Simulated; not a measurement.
Reactions of C$_{2}$H$_{8}$SiSn (`[SnH3][CH]1C[SiH2]1`).

Program: an electronic-structure code. Geometries: PBE0-D4/def2-TZVP. ΔE: electronic, gas phase. CCSD(T)/CBS adds triple-zeta CCSD(T) − MP2 to the extrapolated MP2 energy (def2 sets, frozen cores). This one scheme is used for every species. DFT in def2-TZVPP. Elements past krypton have def2 core potentials. For Se, Sn outer-core shells are correlated without core-valence functions, which leaves a few kJ/mol of doubt a bond. Scalar relativity is left out up to krypton. Each species was taken in one conformer, which may not be the lowest.

| reaction | HF/CBS(def2) (kJ/mol) | PBE0-D4 (kJ/mol) | ωB97X-V (kJ/mol) | CCSD(T)/CBS(def2) (kJ/mol) |
| --- | --- | --- | --- | --- |
| `[SnH3][CH]1C[SiH2]1` + `CSS` → `CS[S][SnH3]` + `C1C[SiH2]1` | -75 | -74 | -70 | -68 |
| `[SnH3][CH]1C[SiH2]1` + `C[SeH]` → `C[Se][SnH3]` + `C1C[SiH2]1` | -93 | -86 | -82 | -81 |
| `[SnH3][CH]1C[SiH2]1` + `NCF` → `FC[NH][SnH3]` + `C1C[SiH2]1` | -7 | 3 | -3 | 3 |
| `[SnH3][CH]1C[SiH2]1` + `C[SiH](N)O` → `N[SiH](O)[SnH3]` + `CC1C[SiH2]1` | 27 | 16 | 23 | 30 |
| `[SnH3][CH]1C[SiH2]1` + H₂S → `SC1C[SiH2]1` + `[SnH4]` | 33 | 33 | 34 | 46 |
| `[SnH3][CH]1C[SiH2]1` + ethylene → `C=[CH][SnH3]` + `C1C[SiH2]1` | 7 | 10 | 9 | 15 |
| `[SnH3][CH]1C[SiH2]1` + NH₃ → `[NH2][SnH3]` + `C1C[SiH2]1` | -10 | 5 | 0 | 9 |
| `[SnH3][CH]1C[SiH2]1` + `N=CS` → `N=C[S][SnH3]` + `C1C[SiH2]1` | -70 | -68 | -63 | -62 |

Largest T1 diagnostic: 0.015, for `N=C[S][SnH3]`.

Wall times of runs on species here (3 to 12 atoms): PBE0-D4/def2-TZVPP single point (20 runs), 0.25 to 4.5 s each; PBE0-D4/def2-TZVP vibrational analysis (15 runs), 2.9 s to 3.8 min each. They ran on 2 to 4 threads of various AMD EPYC, Arm Neoverse and Intel Xeon processors (where recorded). Some hosts were shared, so the times are rough. The program was a development build.
